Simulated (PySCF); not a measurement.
# Finite-field polarisability of Ta⁺ (tantalum, charge +1)

[Xe] 4f14 5d3 6s1, high-spin 5F determinant. All numbers are calculated (PySCF 2.14, scalar relativity through the core potential, in aug-cc-pwCVDZ-PP with ECP60MDF (6s6p5d3f, 70 functions)). Frozen: 5s2 5p6. Energy changes in a uniform field (μhartree):

| axis | F (au) | HF | MP2 | CCSD | CCSD(T) |
| --- | --- | --- | --- | --- | --- |
| x | 0.0019 | -95.238 | -90.070 | -90.198 | -90.258 |
| x | 0.0038 | -381.014 | -360.387 | -360.892 | -361.132 |
| y | 0.0019 | -95.238 | -90.070 | -90.198 | -90.258 |
| y | 0.0038 | -381.014 | -360.387 | -360.892 | -361.132 |
| z | 0.0019 | -95.238 | -90.070 | -90.198 | -90.258 |
| z | 0.0038 | -381.014 | -360.387 | -360.892 | -361.132 |

Derive α along x at CCSD(T) from the two fields.

With ΔE = −αF²/2 − γF⁴/24, α = −(16 ΔE(F) − ΔE(2F))/(6F²) = 50.00 bohr³.

And the mean polarisability at each level?

HF 52.76, MP2 49.90, CCSD 49.97, CCSD(T) 50.00 bohr³.

Spin-orbit coupling, absent here, splits the open shell strongly.

A double-zeta set is small for polarisabilities.
